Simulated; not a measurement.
Gas-phase electronic energies from the program, PBE0-D4/def2-TZVP geometries. CBS: MP2 limit from def2 TZ/QZ plus the TZ coupled-cluster correction, frozen cores. This one scheme is used for every species. Functionals use def2-TZVPP. One conformer a species, not always the lowest.

Consider the silylene formation by 1,1-elimination: `BN(C)[SiH2]C` → `BNC` + `C[SiH]`.

`BN(C)[SiH2]C`:

```xyz
15

B     0.361   -0.056   -2.067
N     0.055    0.363   -0.772
C    -1.062    1.262   -0.504
Si    0.980   -0.163    0.625
C    -0.047   -1.233    1.757
H    -0.307    0.333   -2.985
H     1.285   -0.797   -2.240
H    -1.821    0.781    0.120
H    -1.530    1.558   -1.443
H    -0.725    2.164    0.016
H     2.170   -0.896    0.134
H     1.407    1.056    1.369
H     0.545   -1.541    2.623
H    -0.386   -2.133    1.239
H    -0.925   -0.699    2.128
```

`BNC`:

```xyz
9

B    -0.837    0.825   -0.775
N     0.287    0.434   -0.072
C     0.490   -0.822    0.613
H    -1.766    0.072   -0.849
H    -0.849    1.906   -1.289
H     1.071    1.065   -0.007
H    -0.400   -1.439    0.491
H     1.345   -1.368    0.205
H     0.661   -0.673    1.683
```

`C[SiH]`:

Cartesian coordinates in Å:
```
C -0.459 0.221 -0.142
Si 0.650 -1.311 -0.068
H -0.622 0.609 0.872
H -1.426 0.041 -0.614
H 0.059 1.023 -0.684
H 1.798 -0.584 0.636
```

```
             level  ΔE (eV)  difference from CCSD(T)/CBS
         revPBE-D4     2.74                        -0.12
        r2SCAN0-D4     3.02                         0.16
          BHLYP-D4     2.92                         0.06
           ωB97M-V     2.79                        -0.07
            B2PLYP     2.76                        -0.10
              BLYP     2.38                        -0.48
             BHLYP     2.76                        -0.10
           LC-ωPBE     2.93                         0.07
RPA@PBE/def2-TZVPP     2.65                        -0.21
       HF/def2-SVP     2.57                        -0.29
  CCSD(T)/def2-SVP     2.63                        -0.23
    MP2/def2-TZVPP     3.03                         0.17
SCS-MP2/def2-TZVPP     2.90                         0.04
   CCSD/def2-TZVPP     2.76                        -0.10
CCSD(T)/def2-TZVPP     2.80                        -0.06
    MP2/def2-QZVPP     3.06                         0.20
       CCSD(T)/CBS     2.86                            0
```

Largest T1 diagnostic among the species: 0.012.

In def2-TZVPP, CCSD(T) changes the Hartree–Fock value by +0.13 eV (the triples alone add +0.04 eV) and MP2 changes it by +0.36 eV. At CCSD(T), def2-SVP lies −0.23 eV from the extrapolated value and def2-TZVPP −0.05 eV. The D4 term adds +0.20 eV with B3LYP and +0.11 eV with PBE0; it sums over pairs of atoms, weighted by their polarisabilities, and B3LYP, whose exchange is more repulsive, gets the larger term.

B3LYP here is the variant with VWN-RPA as its local correlation; programs differ in this.

CCSD(T)/CBS has its own doubt, a few kJ/mol and more with outer-core shells, so smaller differences from it don't rank the levels.

Wall times of runs on species here (6 to 15 atoms): CCSD(T)/def2-SVP single point (3 runs), 0.5 to 7.5 s each on 2 to 4 threads; BHLYP-D4/def2-TZVPP single point (3 runs), 0.85 to 3.3 s each on 2 to 4 threads; LC-wPBE/def2-TZVPP single point (2 runs), 0.85 to 2.8 s each on 4 threads; wB97M-V/def2-TZVPP single point (3 runs), 3 to 12 s each on 2 to 4 threads; CCSD(T)/def2-TZVPP single point (3 runs), 4.3 s to 13 min each on 2 to 4 threads; CCSD(T)/def2-QZVPP single point, 3.9 min on 2 threads. The processor was Arm Neoverse V2 (where recorded). Some hosts were shared, so the times are rough. The program was a development build.
